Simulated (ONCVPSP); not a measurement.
# Am (Z = 95): one change to an ONCV potential, before and after

- Element: Am
- Generator: ONCVPSP 4.0.1
- Type: optimised norm-conserving Vanderbilt (ONCV)
- Functional: PBE
- Relativity: scalar-relativistic
- Frozen core: [Xe] 4f14 5d10 6s2
- Valence charge: 15
- Reference configuration: 5f7 6p6 7s1 7p1
- Partial waves: 7s: rc 3.45 bohr, ncon 4, nbas 9, qcut 1.7 1/bohr, 1 projector; 6p+7p: rc 3.35 bohr, ncon 5, nbas 9, qcut 3.6 1/bohr, 3 projectors, debl 1.4 Ha; d scattering state at 0.1 Ha: rc 2.95 bohr, ncon 5, nbas 10, qcut 3.8 1/bohr, 2 projectors, debl 1 Ha; 5f: rc 1.65 bohr, ncon 3, nbas 8, qcut 8.7 1/bohr, 2 projectors, debl 3.6 Ha
- Local potential: polynomial inside 1.15 bohr (lpopt 5, dvloc0 6 Ha)
- Core correction: Teter function, fcfact 4.75, rcfact 1.55

In the d channel the program set the typed energies aside and used 0.050, 1.050 Ha.

Change: local potential polynomial inside 1.15 bohr (lpopt 5, dvloc0 9.5 Ha).

Cutoffs: the cutoffs (Ha) at which the residual kinetic energy of the hardest occupied pseudo-wave falls to 1 and 0.1 mHa per electron; they do not see the model core or the augmentation charge, which bear on the density cutoff. Errors are all-electron minus pseudo energies relative to the spin-unpolarised reference configuration.

**Question.** How do hardness, ghosts and transferability respond?

**Answer.** The potential gets neither clearly harder nor softer (34 Ha and 40 Ha → 34 Ha and 40 Ha); both files keep a bound ghost (s); of the 4 tests that both files solve, the error grows in 3 and shrinks in 0 by more than 15 % and 0.3 meV (median size 8.7 → 9.1 meV).

| quantity | base | changed |
| --- | --- | --- |
| cutoff, loose | 34 Ha | 34 Ha |
| cutoff, tight | 40 Ha | 40 Ha |
| bound ghosts | s | s |
| GHOST(+) flags under 300 eV | p at 71.1 eV, d at 112.4 eV | p at 101.4 eV |
| error for 5f7 6p6 7s2 7p0, meV [ΔE -3.07 eV] | -3.0 | -3.8 |
| error for 5f7 6p6 7s1 7p0, meV [ΔE 3.33 eV] | -1.8 | -2.2 |
| error for 5f7 6p6 7s0 7p0, meV [ΔE 15.20 eV] | -14 | -14 |
| error for 5f6 6p6 6d1 7s2 7p0, meV [ΔE -0.42 eV] | -33 | -40 |
| s: phases at 3.49 bohr within 0.05 rad from the reference energy up to (Ha; the scan ends near 5) | n/a | n/a |
| p: phases at 3.39 bohr within 0.05 rad from the reference energy up to (Ha; the scan ends near 5) | 2.4 | 2.5 |
| d: phases at 2.99 bohr within 0.05 rad from the reference energy up to (Ha; the scan ends near 5) | 3.6 | 3.9 |
| f: phases at 1.67 bohr within 0.05 rad from the reference energy up to (Ha; the scan ends near 5) | to the end of the scan | to the end of the scan |
| rms error of d²Exc/dni dnj with the model core, mHa | 1.06 | 1.06 |

 A true bound ghost makes a file unfit for plane-wave use even where its test errors are small: the radial tests pick states by their node count and pass the ghost by.

The phases are scanned on a grid, which can step over a narrow ghost, so a range of agreement may be shorter than given.

Time and hardware: of two timed runs behind this, the shorter took 9.2 s of wall time and the longer 9.3 s, on one thread (processor not recorded).
